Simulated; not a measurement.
PBE against CCSD(T) for MgHF, multiplicity 1. Each level is taken at its own relaxed geometries (where no basis is named, def2-TZVP; correlated levels with the program's default frozen cores; DFT functionals carry a dispersion term only where D3 is named).

The structure compared is the lowest at CCSD(T) among those that both levels reach and that pass the checks made (modes over 15 cm⁻¹, clear bonding, no singlet with degenerate open orbitals and, where defined, T1 under 0.022 for singlets or 0.03 for open shells and <S²> within 0.1 of the pure value). Its geometry at CCSD(T):

```xyz
3

Mg     0.0247     0.0000    -0.0014
H      1.7050     0.0000    -0.0938
F     -1.7298     0.0000     0.0951
```
Charge 0, spin multiplicity 1.

```json
[
 {"quantity": "mean F–Mg bond (Å)", "HF/6-31G*": "1.730", "PBE": "1.774", "r2SCAN0": "1.746", "MP2": "1.762", "CCSD(T)": "1.757", "PBE − CCSD(T)": "+0.017"},
 {"quantity": "mean Mg–H bond (Å)", "HF/6-31G*": "1.704", "PBE": "1.696", "r2SCAN0": "1.684", "MP2": "1.678", "CCSD(T)": "1.683", "PBE − CCSD(T)": "+0.013"},
 {"quantity": "highest mode (cm⁻¹)", "HF/6-31G*": "1691", "PBE": "1631", "r2SCAN0": "1693", "MP2": "1709", "CCSD(T)": "1672", "PBE − CCSD(T)": "-41"},
 {"quantity": "harmonic zero-point energy (kcal/mol)", "HF/6-31G*": "4.54", "PBE": "4.19", "r2SCAN0": "4.39", "MP2": "4.40", "CCSD(T)": "4.34", "PBE − CCSD(T)": "-0.15"}
]
```

The ab initio and DFT runs are restricted. Only some starts were tried; other isomers or loose complexes may lie lower. Modes are matched by rank, not by symmetry. 

CCSD(T) is a level with limits of its own, so these are differences from it and not errors. Differences are taken before rounding.
MP2, CCSD(T): Frozen core orbitals: 2, fewer than the noble-gas cores hold.
Bonds are judged by distance (1.2 times the sum of covalent radii, 1.32 for bridging hydrogen, 1.5 where pieces are held stiffly; atoms across a flat four-ring of two O, N, S or halogen bridges, and doubly bridged s-block atoms, are not joined).
